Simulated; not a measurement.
`OC(F)[SiH2]S` + `O[SiH3]` → `[SiH3]O[SiH2]S` + `OCF`  (ligand exchange at the Si–C bond)

Calculated with an electronic-structure code (gas phase, PBE0-D4/def2-TZVP geometries, no zero-point term in ΔE). CCSD(T)/CBS is the MP2 limit (def2-TZVPP, def2-QZVPP) plus CCSD(T) − MP2 in def2-TZVPP, frozen cores. DFT in def2-TZVPP. One conformer a species, not always the lowest.

| species | r2SCAN energy (Eh) |
| --- | --- |
| `OC(F)[SiH2]S` | -903.85011 |
| `O[SiH3]` | -367.13098 |
| `[SiH3]O[SiH2]S` | -1056.06864 |
| `OCF` | -214.96273 |

Task: Work out ΔE.

Result: ΔE = (-1056.06864) + (-214.96273) − (-903.85011) − (-367.13098) = -0.05028 Eh = -1.37 eV. CCSD(T)/CBS gives -1.44 eV.

Largest T1 diagnostic among the species: 0.012.

In def2-TZVPP, CCSD(T) changes the Hartree–Fock value by +0.31 eV (the triples alone add +0.05 eV) and MP2 changes it by +0.28 eV. From PBE to PBE0 (25 % exact exchange), in def2-TZVPP and without D4, ΔE moves by −0.12 eV.

Wall-clock times of runs on species here: CCSD(T)/def2-TZVPP single point (4 runs), 5.5 s to 4.1 min each. They ran on 2 to 4 threads of Arm Neoverse V2 or Intel Xeon Platinum 8559C (where recorded). Some shared hosts; development build.
